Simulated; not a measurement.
Values are calculated unless marked as measured or tabulated.
Ionisation ladder of niobium, from Nb XXIII to Nb XLI. Each ion is in the ground configuration listed by NIST, and IE = E(next ion) - E(this ion), with E = 0 for the bare nucleus. Code: a radial shooting solver on a logarithmic mesh with Libxc functionals. Model: Dirac Kohn-Sham, exchange-only PBE, spin-unpolarised, spherical densities, finite nucleus; open shells fill j = l - 1/2 first; Fermi nuclear charge, rms radius 4.324 fm.

| species | configuration | E (hartree) | IE, Delta-SCF (eV) | -e(HOMO) (eV) | HOMO | <r> HOMO (bohr) | IE, NIST (eV) | kind | error (eV) |
|---|---|---|---|---|---|---|---|---|---|
| Nb XXIII | [Ar] 3d1 | -3530.00931 | 999.20 | 967.22 | 3d3/2 | 0.355 | 1000 | theory | -0.8 |
| Nb XXIV | [Ar] | -3493.28945 | 1176.8 | 1147.7 | 3p3/2 | 0.392 | 1176 | semi-emp. | +0.8 |
| Nb XXV | [Ne] 3s2 3p5 | -3450.04373 | 1235.3 | 1205.9 | 3p3/2 | 0.388 | 1231 | semi-emp. | +4.7 |
| Nb XXVI | [Ne] 3s2 3p4 | -3404.64662 | 1294.5 | 1264.8 | 3p3/2 | 0.384 | 1294 | semi-emp. | +0.8 |
| Nb XXVII | [Ne] 3s2 3p3 | -3357.07356 | 1354.3 | 1324.3 | 3p3/2 | 0.380 | 1368 | semi-emp. | -13.7 |
| Nb XXVIII | [Ne] 3s2 3p2 | -3307.30265 | 1438.3 | 1407.6 | 3p1/2 | 0.370 | 1439 | semi-emp. | -0.7 |
| Nb XXIX | [Ne] 3s2 3p1 | -3254.44475 | 1500.1 | 1469.2 | 3p1/2 | 0.366 | 1488 | semi-emp. | +12.1 |
| Nb XXX | [Ne] 3s2 | -3199.31622 | 1627.6 | 1598.2 | 3s1/2 | 0.379 | 1626 | semi-emp. | +1.7 |
| Nb XXXI | [Ne] 3s1 | -3139.50218 | 1686.7 | 1657.0 | 3s1/2 | 0.376 | 1685.0 | semi-emp. | +1.8 |
| Nb XXXII | [Ne] | -3077.51534 | 4020.1 | 3935.3 | 2p3/2 | 0.136 | 4020 | semi-emp. | 0.0 |
| Nb XXXIII | [He] 2s2 2p5 | -2929.77841 | 4191.3 | 4105.4 | 2p3/2 | 0.134 | 4187 | semi-emp. | +4.3 |
| Nb XXXIV | [He] 2s2 2p4 | -2775.74929 | 4364.7 | 4277.7 | 2p3/2 | 0.133 | 4369 | semi-emp. | -4.3 |
| Nb XXXV | [He] 2s2 2p3 | -2615.34852 | 4540.0 | 4452.1 | 2p3/2 | 0.131 | 4540 | semi-emp. | 0.0 |
| Nb XXXVI | [He] 2s2 2p2 | -2448.50580 | 4830.2 | 4738.7 | 2p1/2 | 0.126 | 4815 | semi-emp. | +15.2 |
| Nb XXXVII | [He] 2s2 2p1 | -2271.00024 | 5013.7 | 4921.8 | 2p1/2 | 0.125 | 5011 | semi-emp. | +2.7 |
| Nb XXXVIII | [He] 2s2 | -2086.74836 | 5277.0 | 5201.8 | 2s1/2 | 0.147 | 5265 | semi-emp. | +12.0 |
| Nb XXXIX | [He] 2s1 | -1892.82066 | 5423.7 | 5351.5 | 2s1/2 | 0.146 | 5426.1 | theory | -2.4 |
| Nb XL | [He] | -1693.50376 | 22742 | 22422 | 1s1/2 | 0.0358 | 22648.0 | theory | +94.1 |
| Nb XLI | 1s1 | -857.74571 | 23340 | 23057 | 1s1/2 | 0.0356 | 23388.9 | theory | -48.4 |

Reference values: NIST Atomic Spectra Database (exp. = measured, semi-emp. = semi-empirical, theory = theoretical value adopted there). Errors are taken from the NIST values before rounding. The ionisation energy per charge of the ion left behind rises most, in proportion, at Nb XL ([He]), from 139.07 to 568.55 eV. Against the entries that are not theoretical the mean signed error is +0.1 % and the largest -1.0 %. Spin polarisation and multiplet splitting are left out, so open shells lie too high by an amount that depends on their filling.

Beside tabulated values, note that spin-unpolarised runs miss the spin-polarisation part of the exchange energy of open shells.

Time and hardware: 19 timed runs behind this took 0.01 to 0.06 s of wall time each (median 0.03 s), on one thread (processor not recorded).
